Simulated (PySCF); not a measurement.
Species: C7H10.
SMILES: `C(=C)C(C=C)C=C`

A PySCF run (density fitting, gas phase, GFN2-xTB geometry) gave HOMO -6.06 eV, LUMO -0.80 eV, dipole 0.07 D and E = -271.971 Eh.

Task: Which of these levels was it?
A. PBE0/pcSseg-1
B. BLYP/pcSseg-0
C. CAM-B3LYP/def2-SVPD
D. KT3/pcSseg-1
E. BP86/pcSseg-1

Result: B. It is BLYP/pcSseg-0. All candidates on this geometry:

```csv
level and settings,kind,basis functions,SCF cycles,E (Eh),HOMO (eV),LUMO (eV),dipole (D)
"BP86/pcSseg-1, grid level 4",GGA,169,14,-272.6461,-6.40,-1.33,0.06
"KT3/pcSseg-1, start guess huckel",GGA,169,15,-277.1495,-6.27,-1.15,0.05
"BLYP/pcSseg-0, fitting basis def2-qzvpp-jkfit",GGA,83,10,-271.9711,-6.06,-0.80,0.07
PBE0/pcSseg-1,global hybrid,169,13,-272.3108,-7.42,-0.22,0.05
CAM-B3LYP/def2-SVPD,range-separated hybrid,220,12,-272.3333,-8.76,0.81,0.07
```

The nearest other candidate, by the summed differences of HOMO and LUMO, is KT3/pcSseg-1: its HOMO differs by -0.21 eV and its LUMO by -0.35 eV. Cycle counts include a coarse-grid stage where the run had one. KT3 was designed for NMR shieldings or shifts; total energies of different functionals aren't comparable.

Conformer computed: `[CH2:1]=[CH:2][CH:3]([CH:4]=[CH2:5])[CH:6]=[CH2:7]`: C1–C2–C3–C4 117°, C2–C3–C4–C5 131°, C2–C3–C6–C7 123°.

Wall-clock times with 17 atoms in the input: BLYP/pcSseg-0 indirect spin-spin coupling, 10 s; PBE0/pcSseg-1 NMR shielding, 32 s; KT3/pcSseg-1 NMR shielding, 36 s; BP86/pcSseg-1 NMR shielding, 50 s; TDDFT CAM-B3LYP/def2-SVPD, 60 s. They ran on one thread of Arm Neoverse V1 (where recorded). The times give a sense of scale, and aren't a controlled comparison. Some hosts were shared with other jobs, which can slow a run.
